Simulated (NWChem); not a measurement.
System: AlAsH₅F; SMILES of its parts [AsH3].[F][AlH2]

Parts of the log:

```
             Northwest Computational Chemistry Package (NWChem) 7.3.0
             --------------------------------------------------------

 C1  symmetry detected

                             Geometry "geometry" -> ""
                             -------------------------

 Output coordinates in angstroms (scale by  1.889725989 to convert to a.u.)

  No.       Tag          Charge          X              Y              Z
 ---- ---------------- ---------- -------------- -------------- --------------
    1 Al                  13.0000    -0.62474260     1.44072446    -0.01504191
    2 H                    1.0000    -1.27605296     1.22918122     1.37795571
    3 H                    1.0000    -1.49926823     1.50220085    -1.28094544
    4 F                    9.0000     0.86841743     2.14444736    -0.02027096
    5 As                  33.0000     0.08441576    -1.08156437    -0.04153006
    6 H                    1.0000     0.70293192    -0.93893707     1.30815540
    7 H                    1.0000     0.72142566    -2.43535190    -0.22251807
    8 H                    1.0000    -1.12885963    -1.69491310     0.56582773

 Effective nuclear repulsion energy (a.u.)     241.3973147882

                                Z-matrix (autoz)
                                --------

 Units are Angstrom for bonds and degrees for angles

      Type          Name      I     J     K     L     M      Value
      ----------- --------  ----- ----- ----- ----- ----- ----------
    1 Stretch                  1     2                       1.55222
    2 Stretch                  1     3                       1.53983
    3 Stretch                  1     4                       1.65069
    4 Stretch                  1     5                       2.62022
    5 Stretch                  5     6                       1.49149
    6 Stretch                  5     7                       1.50708
    7 Stretch                  5     8                       1.48900
    8 Bend                     1     5     6                90.63231
    9 Bend                     1     5     7               168.61576
   10 Bend                     1     5     8                99.89655
   11 Bend                     2     1     3               120.32536
   12 Bend                     2     1     4               116.13567
   13 Bend                     2     1     5                89.50985
   14 Bend                     3     1     4               119.61113
   15 Bend                     3     1     5               100.59304
   16 Bend                     4     1     5                99.52831
   17 Bend                     6     5     7                91.10538
   18 Bend                     6     5     8                90.46874
   19 Bend                     7     5     8                91.33928
   20 Torsion                  2     1     5     6         -51.31606
   21 Torsion                  2     1     5     7        -150.09088
   22 Torsion                  2     1     5     8          39.27012
   23 Torsion                  3     1     5     6        -172.11872
   24 Torsion                  3     1     5     7          89.10647
   25 Torsion                  3     1     5     8         -81.53254
   26 Torsion                  4     1     5     6          65.12268
   27 Torsion                  4     1     5     7         -33.65214
   28 Torsion                  4     1     5     8         155.70886

  pbe96 is a nonlocal functional; adding pw91lda local functional.

                           NWChem Geometry Optimization
                           ----------------------------

 maximum gradient threshold         (gmax) =   0.000450
 rms gradient threshold             (grms) =   0.000300
 maximum cartesian step threshold   (xmax) =   0.001800
 rms cartesian step threshold       (xrms) =   0.001200
 fixed trust radius                (trust) =   0.300000
 source of zmatrix                         =   autoz

          -------------------
          Energy Minimization
          -------------------

 Using diagonal initial Hessian
 Scaling for Hessian diagonals: bonds = 1.00  angles = 0.25  torsions = 0.10

          --------
          Step   0

                                 NWChem DFT Module
                                 -----------------

 Summary of "ao basis" -> "ao basis" (spherical)
 ------------------------------------------------------------------------------
       Tag                 Description            Shells   Functions and Types
 ---------------- ------------------------------  ------  ---------------------
 Al                         def2-svp                 8       18   4s3p1d
 H                          def2-svp                 3        5   2s1p
 F                          def2-svp                 6       14   3s2p1d
 As                         def2-svp                12       32   5s4p3d

            General Information
            -------------------
          SCF calculation type: DFT
          Wavefunction type:  closed shell.
          No. of atoms     :     8
          No. of electrons :    60
           Alpha electrons :    30
            Beta electrons :    30
          Charge           :     0
          Spin multiplicity:     1
          Use of symmetry is: off; symmetry adaption is: off
          Maximum number of iterations: 150
          AO basis - number of functions:    89
                     number of shells:    41
          Convergence on energy requested:  1.00D-06
          Convergence on density requested:  1.00D-05
          Convergence on gradient requested:  5.00D-04

              XC Information
              --------------
          PerdewBurkeErnzerhof Exchange Functional  1.000
            Perdew 1991 LDA Correlation Functional  1.000 local
           PerdewBurkeErnz. Correlation Functional  1.000 non-local

             Grid Information
             ----------------
          Grid used for XC integration:  medium
          Radial quadrature: Mura-Knowles
          Angular quadrature: Lebedev.
          Tag              B.-S. Rad. Rad. Pts. Rad. Cut. Ang. Pts.
          ---              ---------- --------- --------- ---------
          Al                  1.25       88          11.0       590
          H                   0.35       45          12.0       434
          F                   0.50       49          11.0       434
          As                  1.15      112          10.0       590
          Grid pruning is: on
          Number of quadrature shells:   474
          Spatial weights used:  Erf1

           DFT-D3BJ Model
          s6 scale factor  :        1.000000000000
          s8 scale factor  :        0.787500000000
          a1 parameter     :        0.428900000000
          a2 parameter     :        4.440700000000
              vdW contrib  :       -0.005215461868

      Superposition of Atomic Density Guess
      -------------------------------------

 Sum of atomic energies:       -2577.43995039

      Non-variational initial energy
      ------------------------------

 Total energy =   -2578.013376
 1-e energy   =   -4073.265986
 2-e energy   =    1253.855296
 HOMO         =      -0.336149
 LUMO         =       0.015910

   convergence    iter        energy       DeltaE   RMS-Dens  Diis-err
 ---------------- ----- ----------------- --------- --------- ---------
 d= 0,ls=0.0,diis     1  -2580.0853326901 -2.82D+03  2.67D-02  7.07D-01
 d= 0,ls=0.0,diis     2  -2579.6935981886  3.92D-01  1.88D-02  4.98D+00
 d= 0,ls=0.0,diis     3  -2580.1679243188 -4.74D-01  2.34D-03  3.09D-02
 d= 0,ls=0.0,diis     4  -2580.1705322306 -2.61D-03  7.87D-04  3.39D-03
 d= 0,ls=0.0,diis     5  -2580.1709386775 -4.06D-04  2.19D-04  1.83D-04
  Resetting Diis
 d= 0,ls=0.0,diis     6  -2580.1709728349 -3.42D-05  4.70D-05  2.06D-05
 d= 0,ls=0.0,diis     7  -2580.1709754386 -2.60D-06  1.69D-05  4.10D-07
 d= 0,ls=0.0,diis     8  -2580.1709753433  9.53D-08  9.28D-06  1.56D-06

         Total DFT energy =    -2580.170975343293
      One electron energy =    -4074.241220453150
           Coulomb energy =     1366.153120416132
    Exchange-Corr. energy =     -113.474974632641
 Nuclear repulsion energy =      241.397314788235

    Dispersion correction =       -0.005215461868

 Numeric. integr. density =       59.999970469307

                       DFT Final Molecular Orbital Analysis
                       ------------------------------------

[...]

      ----------------------
      Optimization converged
      ----------------------

  Step       Energy      Delta E   Gmax     Grms     Xrms     Xmax
  ---- ---------------- -------- -------- -------- -------- --------
@   19   -2580.18676971 -1.2D-07  0.00002  0.00001  0.00030  0.00103
                                     ok       ok       ok       ok

                                Z-matrix (autoz)
                                --------

 Units are Angstrom for bonds and degrees for angles

      Type          Name      I     J     K     L     M      Value     Gradient
      ----------- --------  ----- ----- ----- ----- ----- ---------- ----------
    1 Stretch                  1     2                       1.60192   -0.00002
    2 Stretch                  1     3                       1.60197   -0.00000
    3 Stretch                  1     4                       1.70022    0.00002
    4 Stretch                  1     5                       2.67569   -0.00000
    5 Stretch                  5     6                       1.52420    0.00001
    6 Stretch                  5     7                       1.52424    0.00001
    7 Stretch                  5     8                       1.52543   -0.00000
    8 Bend                     1     5     6               118.25064   -0.00000
    9 Bend                     1     5     7               118.30702    0.00000
   10 Bend                     1     5     8               124.29244   -0.00000
   11 Bend                     2     1     3               123.82380    0.00000
   12 Bend                     2     1     4               116.18668    0.00000
   13 Bend                     2     1     5                98.21876   -0.00000
   14 Bend                     3     1     4               116.18500    0.00000
   15 Bend                     3     1     5                98.25378    0.00000
   16 Bend                     4     1     5                92.69147   -0.00000
   17 Bend                     6     5     7                96.61010    0.00000
   18 Bend                     6     5     8                96.82919    0.00000
   19 Bend                     7     5     8                96.81782   -0.00000
   20 Torsion                  2     1     5     6         -59.13999   -0.00000
   21 Torsion                  2     1     5     7        -175.10589   -0.00000
   22 Torsion                  2     1     5     8          62.85405    0.00000
   23 Torsion                  3     1     5     6         174.75581   -0.00000
   24 Torsion                  3     1     5     7          58.78990   -0.00000
   25 Torsion                  3     1     5     8         -63.25015    0.00000
   26 Torsion                  4     1     5     6          57.80656   -0.00000
   27 Torsion                  4     1     5     7         -58.15935   -0.00000
   28 Torsion                  4     1     5     8         179.80060    0.00000

                         Geometry "geometry" -> "geometry"
                         ---------------------------------

 Output coordinates in angstroms (scale by  1.889725989 to convert to a.u.)

  No.       Tag          Charge          X              Y              Z
 ---- ---------------- ---------- -------------- -------------- --------------
    1 Al                  13.0000    -0.66790132     1.50900648    -0.03075176
    2 H                    1.0000    -1.38672644     1.80716913     1.36944427
    3 H                    1.0000    -1.45179174     1.34199517    -1.41781031
    4 F                    9.0000     0.96950293     1.95288569    -0.14306880
    5 As                  33.0000    -0.07174969    -1.06591629     0.38600561
    6 H                    1.0000     0.81221046    -1.41823072     1.57666931
    7 H                    1.0000     0.75312625    -1.79647282    -0.66716997
    8 H                    1.0000    -1.10840309    -2.16464919     0.59831405

 Effective nuclear repulsion energy (a.u.)     237.4891767465

                Final and change from initial internal coordinates
                --------------------------------------------------

                                Z-matrix (autoz)
                                --------

 Units are Angstrom for bonds and degrees for angles

[...]

 Rotational Constants
 --------------------
 A=   0.396129 cm-1  (  0.569929 K)
 B=   0.068103 cm-1  (  0.097983 K)
 C=   0.060899 cm-1  (  0.087618 K)

 Temperature                      =   298.15K
 frequency scaling parameter      =   1.0000

 Zero-Point correction to Energy  =   24.524 kcal/mol  (  0.039082 au)
 Thermal correction to Energy     =   28.901 kcal/mol  (  0.046057 au)
 Thermal correction to Enthalpy   =   29.494 kcal/mol  (  0.047001 au)

 Total Entropy                    =   84.187 cal/mol-K
   - Translational                =   40.387 cal/mol-K (mol. weight = 125.9407)
   - Rotational                   =   26.376 cal/mol-K (symmetry #  =        1)
   - Vibrational                  =   17.424 cal/mol-K

 Cv (constant volume heat capacity) =   21.582 cal/mol-K
   - Translational                  =    2.979 cal/mol-K
   - Rotational                     =    2.979 cal/mol-K
   - Vibrational                    =   15.623 cal/mol-K

[normal modes left out]

 ----------------------------------------------------------------------------
 Normal Eigenvalue ||           Projected Infra Red Intensities
  Mode   [cm**-1]  || [atomic units] [(debye/angs)**2] [(KM/mol)] [arbitrary]
 ------ ---------- || -------------- ----------------- ---------- -----------
    1       -0.000 ||    0.000939           0.022         0.915       0.158
    2       -0.000 ||    0.001057           0.024         1.030       0.178
    3       -0.000 ||    0.000906           0.021         0.883       0.152
    4       -0.000 ||    0.000966           0.022         0.942       0.163
    5       -0.000 ||    0.000041           0.001         0.040       0.007
    6        0.000 ||    0.001715           0.040         1.672       0.288
    7       49.666 ||    0.003559           0.082         3.469       0.599
    8       80.084 ||    0.000036           0.001         0.035       0.006
    9      178.618 ||    0.000111           0.003         0.108       0.019
   10      183.499 ||    0.009879           0.228         9.631       1.662
   11      288.456 ||    0.011529           0.266        11.239       1.940
   12      436.775 ||    0.002304           0.053         2.246       0.388
   13      547.781 ||    0.083320           1.922        81.225      14.018
   14      649.391 ||    0.565916          13.056       551.682      95.212
   15      732.011 ||    0.062143           1.434        60.580      10.455
   16      802.978 ||    0.159679           3.684       155.663      26.865
   17      885.033 ||    0.023799           0.549        23.201       4.004
   18      974.105 ||    0.008011           0.185         7.810       1.348
   19      977.309 ||    0.010102           0.233         9.848       1.700
   20     1867.162 ||    0.081024           1.869        78.986      13.632
   21     1870.151 ||    0.252229           5.819       245.885      42.436
   22     2194.719 ||    0.065566           1.513        63.917      11.031
   23     2221.202 ||    0.040188           0.927        39.177       6.761
   24     2224.361 ||    0.041476           0.957        40.433       6.978
 ----------------------------------------------------------------------------
```

Level: PBE-D3(BJ)/def2-SVP. 

Question: Which NWChem input produces such a log?

Answer: Several could match; the one computed here: the input that was run:
```
start job
memory heap 200 mb stack 900 mb global 1100 mb
geometry units angstroms
  Al    -0.489270     0.415684     1.475207
  H      0.539769    -0.523223     2.159992
  H     -1.992342     0.083788     1.516508
  F     -0.004687     1.975669     1.237707
  As     0.164663    -0.600374    -0.849776
  H      1.608821    -0.354484    -0.569595
  H      0.467976    -0.914570    -2.292191
  H      0.321769    -2.031186    -0.468709
end
basis spherical
  * library def2-svp
end
dft
  xc xpbe96 cpbe96
  disp vdw 4
  iterations 150
end
driver
  maxiter 120
end
task dft optimize
task dft freq
```
